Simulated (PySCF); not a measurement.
Ac²⁺: excitation energy

Ac²⁺ [Rn] 7s1 (2S) → Ac²⁺ [Rn] 5f1 (2F), as a difference of total energies. All numbers are calculated (PySCF 2.14, the spin-free X2C one-electron Hamiltonian (Gaussian nucleus), in cc-pVDZ-X2C). The calculations carry no spin-orbit coupling.

| method | excitation energy (eV) |
| --- | --- |
| UHF | 4.110 |
| B3LYP | 2.748 |
| CAM-B3LYP | 2.865 |
| B97-3 | 2.485 |

The basis was made for the ground configuration and has no added diffuse functions, so the excitation energy can come out too high.
